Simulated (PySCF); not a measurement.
**Computed NMR parameters against published values**

Molfile (atoms numbered from 1):
```
C9H6O
     RDKit          3D

 16 16  0  0  0  0  0  0  0  0999 V2000
    1.9694    2.3501   -2.0024 C   0  0  0  0  0  0  0  0  0  0  0  0
    1.6298    1.2396   -1.6550 C   0  0  0  0  0  0  0  0  0  0  0  0
    1.2517   -0.1190   -1.2745 C   0  0  0  0  0  0  0  0  0  0  0  0
    1.7471   -1.0699   -1.8406 O   0  0  0  0  0  0  0  0  0  0  0  0
    0.2469   -0.2671   -0.1870 C   0  0  0  0  0  0  0  0  0  0  0  0
   -0.1519   -1.5628    0.1658 C   0  0  0  0  0  0  0  0  0  0  0  0
   -1.0845   -1.7525    1.1776 C   0  0  0  0  0  0  0  0  0  0  0  0
   -1.6232   -0.6496    1.8446 C   0  0  0  0  0  0  0  0  0  0  0  0
   -1.2295    0.6421    1.4971 C   0  0  0  0  0  0  0  0  0  0  0  0
   -0.2969    0.8352    0.4815 C   0  0  0  0  0  0  0  0  0  0  0  0
    2.2783    3.3298   -2.3212 H   0  0  0  0  0  0  0  0  0  0  0  0
    0.2891   -2.4036   -0.3740 H   0  0  0  0  0  0  0  0  0  0  0  0
   -1.3963   -2.7632    1.4516 H   0  0  0  0  0  0  0  0  0  0  0  0
   -2.3558   -0.7995    2.6416 H   0  0  0  0  0  0  0  0  0  0  0  0
   -1.6512    1.5029    2.0210 H   0  0  0  0  0  0  0  0  0  0  0  0
    0.0176    1.8436    0.2020 H   0  0  0  0  0  0  0  0  0  0  0  0
  1  2  3  0
  2  3  1  0
  3  4  2  0
  3  5  1  0
  5  6  2  0
  6  7  1  0
  7  8  2  0
  8  9  1  0
  9 10  2  0
 10  5  1  0
  1 11  1  0
  6 12  1  0
  7 13  1  0
  8 14  1  0
  9 15  1  0
 10 16  1  0
M  END
```

Method: shieldings: GIAO CAM-B3LYP/pcSseg-1, geometry from PBE0-D3(BJ)/def2-SVP, in PySCF (one computed conformer, no relativistic terms, gas phase, averaged over atoms made equivalent by symmetry, fast rotation or ring inversion).

Reference values: estimated from measurements, as parent shift plus tabulated substituent increment (solution, not stated per compound (mostly CDCl3 or CCl4); Pretsch, Buehlmann, Badertscher, Structure Determination of Organic Compounds, 4th ed. (2009)).
```
 atoms  quantity  reference  computed
    C8     δ ¹³C      134.4     144.0
C6/C10     δ ¹³C      129.5     139.9
 C7/C9     δ ¹³C      128.5     136.8
```

Computed shifts are σ(ref) − σ with the named reference compound (TMS for H and C) calculated as an isolated molecule at the same level.

Question: How far are the unscaled ¹³C shifts from the references?

Answer: Mean signed difference +9.43 ppm, mean absolute 9.43 ppm over 3 comparisons; the largest is +10.4 ppm at C6/C10 (aromatic CH).

3 of the 6 published NMR values on file for this molecule are compared.

Run time: the CAM-B3LYP/pcSseg-1 NMR shielding run behind this (16 atoms in its input) took 41 s of wall time on one thread of Intel Xeon Platinum 8559C, with a peak memory of 1.1 GiB. The host was shared with other jobs.
